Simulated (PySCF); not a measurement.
## Structure from 2D NMR

Compound of formula C₅H₁₁N₃Si. Correlations simulated from computed shifts and the bond graph:

HSQC (one-bond C–H):
```tsv
δH	δC
7.87	147.6
4.89	57.9
1.60	25.4
```

COSY cross peaks (H two or three bonds apart, from the bond graph; peaks can be absent where the dihedral angle is near 90°):
```tsv
δH	δH
4.89	1.60
```

HMBC (two and three bonds, from the bond graph):
```tsv
δH	δC
7.87	137.4
4.89	25.4
4.51	147.6, 137.4
1.60	57.9, 25.4
```

Carbons without hydrogens: δ 137.4.

[PySCF 2.14: σ from GIAO-PBE0/pcSseg-1; GFN2-xTB geometry; relativity neglected; isolated molecule; one computed conformer; fast rotation and ring inversion assumed for equivalent nuclei]

Shifts are taken against calculated references (same method and geometry level): TMS for $^{1}$H and $^{13}$C.

Exchangeable hydrogens are left out of these lists.

Question: Work out the connectivity.

Answer: `n1n(C(C)C)ncc1[SiH3]`.

Mapped SMILES: `[CH3:1][CH:2]([CH3:3])[n:4]1[n:5][cH:6][c:7]([SiH3:8])[n:9]1`. Hydrogens are named by the atom that carries them.

- δC 147.6 is C6, an aromatic CH next to a ring nitrogen (δH 7.87).
- δC 137.4 is C7, a substituted aromatic carbon next to a ring nitrogen.
- δC 57.9 is C2, an sp3 CH bonded to N (δH 4.89).
- δC 25.4 is C1/C3, a methyl carbon (δH 1.60).
- HMBC from δH 7.87 reaches the proton-free carbon C7.
- HMBC from δH 4.51 reaches the proton-free carbon C7.
- COSY links 4.89–1.60.

The data come from this structure; uniqueness wasn't tested.

Shifts are as computed. Against solution values, carbons near 30 ppm lie about +3 ppm off and those near 130 ppm about +5 ppm. Of 1211 compounds with measured shifts, 218 miss one by over three times the rms of a fit or turn the order of signals round; such compounds aren't used in these exercises.

Time and hardware: the PBE0/pcSseg-1 NMR shielding run behind this (20 atoms in its input) took 1.9 min on one thread (processor not recorded).
